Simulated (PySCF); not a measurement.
The 10-electron isoelectronic series, spin-free X2C

All values are computed (PySCF 2.14, energy differences of UHF-based or UKS calculations, no spin-orbit coupling). Each ion has its own even-tempered basis scaled to its charge (20s12p6d5f5g for the first); frozen: nothing. Ionisation energies in eV, correlation energies of the ion in mhartree.

```csv
ion,configuration,UHF,LDA,PBE,PBE0,r2SCAN,MP2 (all electrons),E_corr MP2,"NIST (with spin-orbit, Breit and QED)"
Ti¹²⁺,[Ne] (1S),788.10,789.16,788.61,788.93,789.68,789.76,-382.1,787.67
Zr³⁰⁺,[Ne] (1S),3814.4,3813.0,3813.0,3813.8,3815.8,3816.1,-406.2,3788 ± 2.1 (s)
Pd³⁶⁺,[Ne] (1S),5335.0,5332.7,5332.9,5333.9,5336.3,5336.7,-414.3,5284 ± 3 (s)
Te⁴²⁺,[Ne] (1S),7119.9,7116.6,7117.1,7118.3,7121.1,7121.7,-424.4,7022 ± 4 (t)
Ce⁴⁸⁺,[Ne] (1S),9175.8,9171.6,9172.4,9173.7,9177.0,9177.6,-433.8,9020 ± 4 (t)
Gd⁵⁴⁺,[Ne] (1S),11510.6,11505.4,11506.6,11508.1,11511.8,11512.5,-445.5,11273 ± 5 (t)
Yb⁶⁰⁺,[Ne] (1S),14133.7,14127.6,14129.1,14130.7,14135.0,14135.6,-457.1,13784 ± 10 (t)
Os⁶⁶⁺,[Ne] (1S),17056.1,17048.9,17050.8,17052.6,17057.3,17058.0,-472.2,16560 ± 40 (t)
Pb⁷²⁺,[Ne] (1S),20290.3,20282.2,20284.4,20286.4,20291.7,20292.3,-489.4,19590 ± 70 (t)
Ra⁷⁸⁺,[Ne] (1S),23851.2,23842.1,23844.8,23846.9,23852.7,23853.2,-509.7,22900 ± 120 (t)
Pu⁸⁴⁺,[Ne] (1S),27755.8,27745.7,27748.9,27751.2,27757.6,27757.9,-534.2,26480 ± 200 (t)
Fm⁹⁰⁺,[Ne] (1S),32024.2,32013.1,32016.9,32019.2,32026.2,32026.4,-564.3,30300 ± 300 (t)
Sg⁹⁶⁺,[Ne] (1S),36679.7,36667.8,36672.2,36674.6,36682.2,36682.0,-602.2,34500 ± 400 (t)
```

Each ion has its own basis, so a series isn't perfectly smooth.

NIST values marked (s) are semi-empirical, (t) theoretical. Open shells are high-spin determinants of the terms that Hund's rules give.

Spin-orbit coupling of the open shells is absent from the calculated values and included in NIST's; it grows fast with Z.

At high Z the X2C-1e correlation energies are inflated by the missing two-electron picture change in the 1s pairs.
